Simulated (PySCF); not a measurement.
PySCF input file for FeH2O, SMILES [FeH][OH] (connectivity only; charge and spin as stated), neutral, multiplicity 5, PBE/def2-TZVPD. Geometry optimised at B3LYP-D3(BJ)/def2-TZVP. The spin state was assumed, not searched.

```python
import numpy as np
from pyscf import gto, scf, dft, lo
from pyscf.data import radii
from pyscf.prop.polarizability import uks as pol

mol = gto.M(
    atom='''
    Fe   -0.00217831    0.42195643    0.00000000
    O    -0.07736560   -1.36409099   -0.00000000
    H     0.14470347    2.04454290   -0.00000000
    H     0.53085738   -2.10268211    0.00000000
    ''',
    basis='def2-TZVPD',
    charge=0,
    spin=4,
    max_memory=1600,
    verbose=4,
)
mf = dft.UKS(mol, xc='pbe').density_fit(auxbasis='def2-universal-jkfit')
mf.grids.level = 3
mf.conv_tol = 1e-10
mf.max_cycle = 100
mf.kernel()
fine, coarse = mf.grids, dft.Grids(mol).set(level=1).build(with_non0tab=True)
for _ in range(3):  # follow internal instabilities
    mf.grids = coarse
    mo, _, stable, _ = mf.stability(return_status=True, nroots=4)
    mf.grids = fine
    if stable:
        break
    mf.kernel(mf.make_rdm1(mo, mf.mo_occ))
mf.analyze()

dm = mf.make_rdm1()
dma, dmb = (dm[0], dm[1]) if dm.ndim == 3 else (dm / 2, dm / 2)
S, Zs, sl = mol.intor('int1e_ovlp'), mol.atom_charges(), mol.aoslice_by_atom()[:, 2:]
def atom_sum(d, blocks=sl):
    return np.array([d[p0:p1].sum() for p0, p1 in blocks])
pop = {'Mulliken': (atom_sum(np.diag(dma @ S)), atom_sum(np.diag(dmb @ S)))}
for name, c in (('lowdin', lo.orth_ao(mol, 'lowdin', pre_orth_ao=None)), ('meta_lowdin', lo.orth_ao(mol, 'meta_lowdin'))):
    c = S @ c
    pop[name] = (atom_sum(np.diag(c.T @ dma @ c)), atom_sum(np.diag(c.T @ dmb @ c)))

for name, (a, b) in pop.items():
    print(name, 'charges', (Zs - a - b).round(4), 'spin', (a - b).round(4))
PS, RS = (dma + dmb) @ S, (dma - dmb) @ S
mayer = np.array([[(PS[a:b, c:d] * PS[c:d, a:b].T + RS[a:b, c:d] * RS[c:d, a:b].T).sum() for c, d in sl] for a, b in sl])
c = S @ lo.orth_ao(mol, 'lowdin', pre_orth_ao=None)
wa, wb = c.T @ dma @ c, c.T @ dmb @ c
wiberg = np.array([[2 * (wa[a:b, e:f]**2 + wb[a:b, e:f]**2).sum() for e, f in sl] for a, b in sl])
for i in range(mol.natm):
    for j in range(i):
        if max(mayer[i, j], wiberg[i, j]) > 0.1:
            print(f'bond order {mol.atom_symbol(j)}{j + 1}-{mol.atom_symbol(i)}{i + 1}: Mayer {mayer[i, j]:.3f}, Wiberg (Lowdin) {wiberg[i, j]:.3f}')
# multipoles about the centre of nuclear charge
Zn = np.array([gto.charge(mol.atom_pure_symbol(i)) for i in range(mol.natm)])
O = Zn @ mol.atom_coords() / Zn.sum()
R = mol.atom_coords() - O
with mol.with_common_orig(O):
    r, rr = mol.intor('int1e_r'), mol.intor('int1e_rr').reshape(3, 3, mol.nao, mol.nao)
dip = (Zs @ R - np.einsum('xij,ij->x', r, dma + dmb)) * 2.541746473
q2 = np.einsum('a,ax,ay->xy', Zs, R, R) - np.einsum('xyij,ij->xy', rr, dma + dmb)
quad = (1.5 * q2 - 0.5 * np.trace(q2) * np.eye(3)) * 1.3450342
print('dipole / D', dip.round(4), 'traceless quadrupole (Buckingham) / D A', quad.round(4))
# charges fitted to the electrostatic potential on shells of 1.4 to 2.0 van der Waals radii
rv = radii.VDW[Zn]
leb = dft.LebedevGrid.MakeAngularGrid(50)[:, :3]
pts = np.vstack([p for s in (1.4, 1.6, 1.8, 2.0) for i in range(mol.natm) for p in [mol.atom_coord(i) + s * rv[i] * leb]
                 for p in [p[(np.linalg.norm(p[:, None] - mol.atom_coords(), axis=2) >= s * rv - 1e-6).all(1)]]])
A = 1 / np.linalg.norm(pts[:, None] - mol.atom_coords(), axis=2)
V = A @ Zs - np.hstack([np.einsum('gij,ij->g', mol.intor('int1e_grids', grids=p), dma + dmb) for p in np.array_split(pts, 40)])
n = mol.natm
esp = np.linalg.solve(np.block([[A.T @ A, np.ones((n, 1))], [np.ones((1, n)), np.zeros((1, 1))]]), np.r_[A.T @ V, mol.charge])[:n]
print('ESP charges', esp.round(4))
p = pol.Polarizability(mf)
p.max_cycle_cphf = 60
try:
    alpha = p.polarizability()
except RuntimeError as err:
    print('polarisability failed:', err)
```

Program output:

```
PySCF version 2.14.0

[INPUT] verbose = 4
[INPUT] num. atoms = 4
[INPUT] num. electrons = 36
[INPUT] charge = 0
[INPUT] spin (= nelec alpha-beta = 2S) = 4
[INPUT] symmetry False subgroup None
[INPUT] Mole.unit = angstrom
[INPUT] Symbol           X                Y                Z      unit          X                Y                Z       unit  Magmom
[INPUT]  1 Fe    -0.002178310000   0.421956430000   0.000000000000 AA   -0.004116409314   0.797382089199   0.000000000000 Bohr   0.0
[INPUT]  2 O     -0.077365600000  -1.364090990000   0.000000000000 AA   -0.146199795463  -2.577758380087   0.000000000000 Bohr   0.0
[INPUT]  3 H      0.144703470000   2.044542900000   0.000000000000 AA    0.273449927574   3.863626130924   0.000000000000 Bohr   0.0
[INPUT]  4 H      0.530857380000  -2.102682110000   0.000000000000 AA    1.003175059404  -3.973493314923   0.000000000000 Bohr   0.0

nuclear repulsion = 81.140595078366
number of shells = 40
number of NR pGTOs = 172
number of NR cGTOs = 106
basis = def2-TZVPD
ecp = {}


[settings echo left out]
init E= -1338.90956869513
  alpha nocc = 20  HOMO = 0.0621933870127938  LUMO = 0.0788531201387676
  beta  nocc = 16  HOMO = -0.0246049327676232  LUMO = 0.0201153352802537

WARN: HOMO 0.0621933870127938 >= LUMO 0.0201153352802537

cycle= 1 E= -1324.95228617546  delta_E=   14  |g|= 4.59  |ddm|= 27.7
  alpha nocc = 20  HOMO = -1.43998177116851  LUMO = -1.33320702663323
  beta  nocc = 16  HOMO = -2.31119696143063  LUMO = -1.9662046279908

WARN: HOMO -1.43998177116851 >= LUMO -1.9662046279908

cycle= 2 E= -1288.27591089655  delta_E= 36.7  |g|= 11.3  |ddm|=   29
  alpha nocc = 20  HOMO = -0.970462439411027  LUMO = -0.821118897219507
  beta  nocc = 16  HOMO = -1.58412549016101  LUMO = -1.18513220874422

WARN: HOMO -0.970462439411027 >= LUMO -1.18513220874422

cycle= 3 E= -1319.61242163152  delta_E= -31.3  |g|= 8.62  |ddm|= 10.4
  alpha nocc = 20  HOMO = -0.793230810566409  LUMO = -0.658679216961723
  beta  nocc = 16  HOMO = -1.3123479670594  LUMO = -1.04853794369691

WARN: HOMO -0.793230810566409 >= LUMO -1.04853794369691

cycle= 4 E= -1319.70454078054  delta_E= -0.0921  |g|= 8.28  |ddm|= 1.82
  alpha nocc = 20  HOMO = -0.821030175660887  LUMO = -0.671368538399473
  beta  nocc = 16  HOMO = -1.41667455125725  LUMO = -1.02689504094918

WARN: HOMO -0.821030175660887 >= LUMO -1.02689504094918

cycle= 5 E= -1323.25227124909  delta_E= -3.55  |g|= 7.85  |ddm|= 1.18
  alpha nocc = 20  HOMO = -0.690728166406423  LUMO = -0.548480934823367
  beta  nocc = 16  HOMO = -1.22067779700702  LUMO = -0.910908501364283

WARN: HOMO -0.690728166406423 >= LUMO -0.910908501364283

cycle= 6 E= -1322.7175710024  delta_E= 0.535  |g|= 7.66  |ddm|= 1.48
  alpha nocc = 20  HOMO = -0.788146303956554  LUMO = -0.515592358009017
  beta  nocc = 16  HOMO = -1.33768121025579  LUMO = -0.921690081840381

WARN: HOMO -0.788146303956554 >= LUMO -0.921690081840381

cycle= 7 E= -1327.3883913943  delta_E= -4.67  |g|= 6.75  |ddm|= 1.86
  alpha nocc = 20  HOMO = -0.70628379577208  LUMO = -0.397453383447724
  beta  nocc = 16  HOMO = -1.25995601278145  LUMO = -0.852346629552088

WARN: HOMO -0.70628379577208 >= LUMO -0.852346629552088

cycle= 8 E= -1329.30680433264  delta_E= -1.92  |g|= 6.17  |ddm|= 1.89
  alpha nocc = 20  HOMO = -0.647394293001383  LUMO = -0.355743879920332
  beta  nocc = 16  HOMO = -1.2069082752445  LUMO = -0.830161545646284

WARN: HOMO -0.647394293001383 >= LUMO -0.830161545646284

cycle= 9 E= -1330.09500014764  delta_E= -0.788  |g|=  5.9  |ddm|= 0.54
  alpha nocc = 20  HOMO = 0.0221210353943609  LUMO = 0.0932457538005018
  beta  nocc = 16  HOMO = -0.0420798611298366  LUMO = -0.036033464895094

WARN: HOMO 0.0221210353943609 >= LUMO -0.036033464895094

cycle= 10 E= -1297.26733079323  delta_E= 32.8  |g|= 9.46  |ddm|= 11.3
  alpha nocc = 20  HOMO = -0.10051618943339  LUMO = -0.0353562092333
  beta  nocc = 16  HOMO = -0.135313437199293  LUMO = -0.103989697424144

WARN: HOMO -0.10051618943339 >= LUMO -0.103989697424144

cycle= 11 E= -1337.20825524487  delta_E= -39.9  |g|= 2.85  |ddm|= 11.3
  alpha nocc = 20  HOMO = -0.237306739533061  LUMO = -0.113803783623247
  beta  nocc = 16  HOMO = -0.416384357580403  LUMO = -0.415153593263703

WARN: HOMO -0.237306739533061 >= LUMO -0.415153593263703

cycle= 12 E= -1338.65169947493  delta_E= -1.44  |g|= 2.04  |ddm|= 1.97
  alpha nocc = 20  HOMO = -0.140853386869589  LUMO = -0.012018414733049
  beta  nocc = 16  HOMO = -0.248500664032286  LUMO = -0.225115707930409

WARN: HOMO -0.140853386869589 >= LUMO -0.225115707930409

cycle= 13 E= -1337.39378200097  delta_E= 1.26  |g|= 2.49  |ddm|= 1.49
  alpha nocc = 20  HOMO = -0.280841182985273  LUMO = -0.0332763026742173
  beta  nocc = 16  HOMO = -0.275311201939832  LUMO = -0.243710154249496
  HOMO = -0.27531120194  LUMO = -0.243710154249  gap/eV = 0.85991
cycle= 14 E= -1339.28342164139  delta_E= -1.89  |g|= 1.41  |ddm|= 0.901
  alpha nocc = 20  HOMO = -0.257809064720319  LUMO = -0.0283060585833772
[...]
spin_pop of  0 Fe 4f+2     -0.00000
spin_pop of  0 Fe 4f+3      0.00001
spin_pop of  1 O 1s       -0.00000
spin_pop of  1 O 2s        0.00789
spin_pop of  1 O 3s        0.00093
spin_pop of  1 O 4s        0.00017
spin_pop of  1 O 5s        0.00038
spin_pop of  1 O 6s        0.00020
spin_pop of  1 O 2px       0.07024
spin_pop of  1 O 2py       0.03916
spin_pop of  1 O 2pz       0.12853
spin_pop of  1 O 3px       0.00156
spin_pop of  1 O 3py       0.00114
spin_pop of  1 O 3pz       0.00273
spin_pop of  1 O 4px       0.00009
spin_pop of  1 O 4py       0.00038
spin_pop of  1 O 4pz       0.00012
spin_pop of  1 O 5px      -0.00003
spin_pop of  1 O 5py       0.00039
spin_pop of  1 O 5pz      -0.00004
spin_pop of  1 O 3dxy     -0.00012
spin_pop of  1 O 3dyz     -0.00007
spin_pop of  1 O 3dz^2    -0.00006
spin_pop of  1 O 3dxz      0.00007
spin_pop of  1 O 3dx2-y2    0.00001
spin_pop of  1 O 4dxy      0.00010
spin_pop of  1 O 4dyz      0.00007
spin_pop of  1 O 4dz^2     0.00005
spin_pop of  1 O 4dxz      0.00001
spin_pop of  1 O 4dx2-y2    0.00016
spin_pop of  1 O 5dxy      0.00018
spin_pop of  1 O 5dyz      0.00023
spin_pop of  1 O 5dz^2     0.00006
spin_pop of  1 O 5dxz     -0.00001
spin_pop of  1 O 5dx2-y2    0.00029
spin_pop of  1 O 4f-3     -0.00000
spin_pop of  1 O 4f-2      0.00000
spin_pop of  1 O 4f-1     -0.00001
spin_pop of  1 O 4f+0     -0.00001
spin_pop of  1 O 4f+1     -0.00001
spin_pop of  1 O 4f+2     -0.00000
spin_pop of  1 O 4f+3     -0.00001
spin_pop of  2 H 1s       -0.05816
spin_pop of  2 H 2s       -0.00023
spin_pop of  2 H 3s       -0.00016
spin_pop of  2 H 2px       0.00054
spin_pop of  2 H 2py       0.00089
spin_pop of  2 H 2pz       0.00068
spin_pop of  2 H 3px       0.00029
spin_pop of  2 H 3py      -0.00005
spin_pop of  2 H 3pz       0.00052
spin_pop of  3 H 1s        0.00269
spin_pop of  3 H 2s        0.00048
spin_pop of  3 H 3s       -0.00001
spin_pop of  3 H 2px       0.00039
spin_pop of  3 H 2py       0.00032
spin_pop of  3 H 2pz       0.00088
spin_pop of  3 H 3px       0.00032
spin_pop of  3 H 3py       0.00028
spin_pop of  3 H 3pz       0.00043
 ** Mulliken Spin Density (per atom)  **
spin density of  0 Fe =      3.79515
spin density of  1 O =      0.25474
spin density of  2 H =     -0.05568
spin density of  3 H =      0.00579
 ** Mulliken pop alpha/beta on meta-lowdin orthogonal AOs **
 ** Mulliken pop       alpha | beta **
pop of  0 Fe 1s        1.00000 | 1.00000
pop of  0 Fe 2s        0.99988 | 0.99989
pop of  0 Fe 3s        0.99977 | 0.99967
pop of  0 Fe 4s        0.49003 | 0.16404
pop of  0 Fe 5s        0.00831 | 0.00182
pop of  0 Fe 6s        0.00232 | 0.00082
pop of  0 Fe 2px       0.99998 | 0.99999
pop of  0 Fe 2py       0.99998 | 0.99998
pop of  0 Fe 2pz       0.99998 | 0.99999
pop of  0 Fe 3px       0.99998 | 0.99996
pop of  0 Fe 3py       0.99993 | 0.99993
pop of  0 Fe 3pz       0.99998 | 0.99996
pop of  0 Fe 4px       0.00503 | 0.00225
pop of  0 Fe 4py       0.01249 | 0.00900
pop of  0 Fe 4pz       0.00867 | 0.00347
pop of  0 Fe 5px       0.00011 | 0.00008
pop of  0 Fe 5py       0.00175 | 0.00083
pop of  0 Fe 5pz       0.00008 | 0.00005
pop of  0 Fe 6px       0.00008 | 0.00005
pop of  0 Fe 6py       0.00031 | 0.00029
pop of  0 Fe 6pz       0.00008 | 0.00005
pop of  0 Fe 3dxy      0.99552 | 0.09831
pop of  0 Fe 3dyz      0.99656 | 0.13559
pop of  0 Fe 3dz^2     0.97768 | 0.66996
pop of  0 Fe 3dxz      0.99966 | 0.13609
pop of  0 Fe 3dx2-y2    0.93299 | 0.41192
pop of  0 Fe 4dxy      0.00041 | 0.00073
pop of  0 Fe 4dyz      0.00046 | 0.00100
pop of  0 Fe 4dz^2     0.00046 | 0.00166
pop of  0 Fe 4dxz      0.00008 | 0.00033
pop of  0 Fe 4dx2-y2    0.00050 | 0.00100
pop of  0 Fe 5dxy      0.00010 | 0.00011
pop of  0 Fe 5dyz      0.00002 | 0.00007
pop of  0 Fe 5dz^2     0.00013 | 0.00034
pop of  0 Fe 5dxz      0.00002 | 0.00007
pop of  0 Fe 5dx2-y2    0.00031 | 0.00028
pop of  0 Fe 6dxy      0.00029 | 0.00004
pop of  0 Fe 6dyz      0.00032 | 0.00004
pop of  0 Fe 6dz^2     0.00034 | 0.00022
pop of  0 Fe 6dxz      0.00021 | 0.00005
pop of  0 Fe 6dx2-y2    0.00044 | 0.00012
pop of  0 Fe 4f-3      0.00002 | 0.00002
pop of  0 Fe 4f-2      0.00000 | 0.00000
pop of  0 Fe 4f-1      0.00001 | 0.00001
pop of  0 Fe 4f+0      0.00002 | 0.00001
pop of  0 Fe 4f+1      0.00001 | 0.00001
pop of  0 Fe 4f+2      0.00002 | 0.00002
pop of  0 Fe 4f+3      0.00003 | 0.00002
pop of  1 O 1s        0.99996 | 0.99997
pop of  1 O 2s        0.86477 | 0.85688
pop of  1 O 3s        0.00494 | 0.00401
pop of  1 O 4s        0.00061 | 0.00044
pop of  1 O 5s        0.00051 | 0.00013
pop of  1 O 6s        0.00027 | 0.00007
pop of  1 O 2px       0.89114 | 0.82090
pop of  1 O 2py       0.80970 | 0.77054
pop of  1 O 2pz       0.97965 | 0.85112
pop of  1 O 3px       0.00496 | 0.00340
pop of  1 O 3py       0.00361 | 0.00247
pop of  1 O 3pz       0.00748 | 0.00475
pop of  1 O 4px       0.00015 | 0.00006
pop of  1 O 4py       0.00127 | 0.00089
pop of  1 O 4pz       0.00013 | 0.00001
pop of  1 O 5px       0.00012 | 0.00015
pop of  1 O 5py       0.00099 | 0.00060
pop of  1 O 5pz       0.00013 | 0.00017
pop of  1 O 3dxy      0.00168 | 0.00180
pop of  1 O 3dyz      0.00009 | 0.00016
pop of  1 O 3dz^2     0.00070 | 0.00076
pop of  1 O 3dxz      0.00054 | 0.00047
pop of  1 O 3dx2-y2    0.00073 | 0.00072
pop of  1 O 4dxy      0.00040 | 0.00031
pop of  1 O 4dyz      0.00024 | 0.00017
pop of  1 O 4dz^2     0.00024 | 0.00018
pop of  1 O 4dxz      0.00015 | 0.00014
pop of  1 O 4dx2-y2    0.00042 | 0.00026
pop of  1 O 5dxy      0.00044 | 0.00026
pop of  1 O 5dyz      0.00035 | 0.00012
pop of  1 O 5dz^2     0.00028 | 0.00022
pop of  1 O 5dxz      0.00003 | 0.00004
pop of  1 O 5dx2-y2    0.00057 | 0.00028
pop of  1 O 4f-3      0.00010 | 0.00010
pop of  1 O 4f-2      0.00003 | 0.00002
pop of  1 O 4f-1      0.00010 | 0.00011
pop of  1 O 4f+0      0.00004 | 0.00005
pop of  1 O 4f+1      0.00006 | 0.00006
pop of  1 O 4f+2      0.00002 | 0.00002
pop of  1 O 4f+3      0.00019 | 0.00020
pop of  2 H 1s        0.64658 | 0.70474
pop of  2 H 2s        0.00239 | 0.00261
pop of  2 H 3s        0.00136 | 0.00152
pop of  2 H 2px       0.00058 | 0.00004
pop of  2 H 2py       0.00307 | 0.00218
pop of  2 H 2pz       0.00071 | 0.00003
pop of  2 H 3px       0.00039 | 0.00010
pop of  2 H 3py       0.00013 | 0.00018
pop of  2 H 3pz       0.00067 | 0.00015
pop of  3 H 1s        0.31380 | 0.31111
pop of  3 H 2s        0.00537 | 0.00489
pop of  3 H 3s        0.00324 | 0.00325
pop of  3 H 2px       0.00184 | 0.00145
pop of  3 H 2py       0.00149 | 0.00117
pop of  3 H 2pz       0.00275 | 0.00187
pop of  3 H 3px       0.00065 | 0.00033
pop of  3 H 3py       0.00105 | 0.00076
pop of  3 H 3pz       0.00086 | 0.00043
In total            20.00000 | 16.00000
 [note: PySCF takes these on meta-Lowdin orbitals]
 ** Mulliken atomic charges   ( Nelec_alpha | Nelec_beta ) **
charge of  0Fe =      0.92459  (    14.43528     10.64013 )
charge of  1O =     -0.90083  (     4.57779      4.32304 )
charge of  2H =     -0.36743  (     0.65588      0.71156 )
charge of  3H =      0.34368  (     0.33106      0.32527 )
Dipole moment(X, Y, Z, Debye):  0.67881, -1.23515, -0.00053
Mulliken charges [ 0.3352 -0.6192  0.0588  0.2252] spin [ 3.9501  0.1783 -0.1422  0.0138]
lowdin charges [ 0.6199 -0.4036 -0.196  -0.0202] spin [3.6477 0.2994 0.0262 0.0267]
meta_lowdin charges [ 0.9246 -0.9008 -0.3674  0.3437] spin [ 3.7951  0.2547 -0.0557  0.0058]
bond order Fe1-O2: Mayer 0.696, Wiberg (Lowdin) 1.605
bond order Fe1-H3: Mayer 0.907, Wiberg (Lowdin) 1.005
bond order O2-H3: Mayer 0.001, Wiberg (Lowdin) 0.133
bond order Fe1-H4: Mayer 0.040, Wiberg (Lowdin) 0.134
bond order O2-H4: Mayer 1.006, Wiberg (Lowdin) 1.397
dipole / D [ 6.7880e-01 -1.2351e+00 -5.0000e-04] traceless quadrupole (Buckingham) / D A [[ 2.622e+00 -4.455e+00  5.850e-02]
 [-4.455e+00 -4.234e+00 -1.700e-03]
 [ 5.850e-02 -1.700e-03  1.612e+00]]
ESP charges [ 0.567  -0.6351 -0.2891  0.3572]
Isotropic polarizability 40.6276444591
Polarizability anisotropy 22.2947068785
```

The run converged.

Cost: roughly 50 core-seconds.
